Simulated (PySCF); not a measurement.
Computed spectra and the visible range. Vertical TDDFT excitations of isolated species (PySCF; the level stands beside each; core orbitals frozen in the response), one conformer each, no solvent. Atoms past krypton carry core potentials; spin–orbit coupling is left out.

1. `C1=C([SiH3])CCP1C`
2. `SCc1ccccc1`
3. `C1CCSSC1`
4. `CSC=C1C=CC=C1`
5. `CCC(C)=O`
6. `[O]=[Ti]=[O]`
7. `[O+]#[C-]->[Ag][C](F)(F)F`
8. `[N]#[W]([NH2])([NH2])[NH2]`

Question: For which of them does the calculation put a singlet between 380 and 750 nm?

Answer: 6.

1. (B3LYP/def2-SVPD on a GFN2-xTB geometry) 264 nm (f 0.081); 219 nm (f 0.006); 205 nm (f 0.134); 201 nm (f 0.046); 193 nm (f 0.048).
2. (CAM-B3LYP/def2-SVPD on a GFN2-xTB geometry) 235 nm (f 0.015); 229 nm (f 0.004); 213 nm (f 0.099); 203 nm (f 0.017); 190 nm (f 0.149).
3. (CAM-B3LYP/def2-SVPD on a GFN2-xTB geometry) 283 nm (f 0.007); 235 nm (f 0.002); 217 nm (f 0.000); 199 nm (f 0.015); 197 nm (f 0.027).
4. (CAM-B3LYP/def2-SVPD on a GFN2-xTB geometry) 361 nm (f 0.011); 295 nm (f 0.519); 228 nm (f 0.001); 208 nm (f 0.006); 199 nm (f 0.001). No computed singlet lies in the visible range (380 to 750 nm); the lowest, at 361 nm, stands 0.17 eV above its violet end (3.26 eV); a Tamm–Dancoff triplet lies at 530 nm, without intensity as long as spin–orbit coupling is left out.
5. (PBE0/def2-SVPD on a GFN2-xTB geometry) 273 nm (f 0.000); 186 nm (f 0.018); 164 nm (f 0.007); 155 nm (f 0.015); 151 nm (f 0.002).
6. (CAM-B3LYP/def2-SVPD on a PBE0-D3(BJ)/def2-SVP geometry) 409 nm (f 0.007); 340 nm (f 0.000); 325 nm (f 0.006); 320 nm (f 0.000); 290 nm (f 0.020). S1 lies in the visible range (380 to 750 nm), at 409 nm, f = 0.0066; light of that wavelength is violet, and its complementary colour is yellow-green; a Tamm–Dancoff triplet lies at 425 nm, without intensity as long as spin–orbit coupling is left out.
7. (CAM-B3LYP/def2-SVPD on a PBE0-D3(BJ)/def2-SVP geometry) 320 nm (f 0.056 summed over 2 states); 198 nm (f 0.000 summed over 2 states); 196 nm (f 0.000 summed over 2 states); 193 nm (f 0.000 summed over 2 states); 192 nm (f 0.024) [of 10 roots; the last level is left out, as the window may have cut its degenerate partner].
8. (CAM-B3LYP/def2-SVPD on a PBE0-D3(BJ)/def2-SVP geometry) 224 nm (f 0.000); 218 nm (f 0.000); 214 nm (f 0.070 summed over 2 states); 212 nm (f 0.009 summed over 2 states); 208 nm (f 0.092 summed over 2 states).

Wall time of the runs: TDDFT PBE0/def2-SVPD (13 atoms), 13 s; TDDFT CAM-B3LYP/def2-SVPD (6 runs, 3 to 16 atoms), 3.5 s to 2.5 min each; TDDFT B3LYP/def2-SVPD (18 atoms), 2.2 min. They ran on one thread of Arm Neoverse V1 (where recorded). This isn't a like-for-like benchmark. Some hosts were shared, so the times are rough.
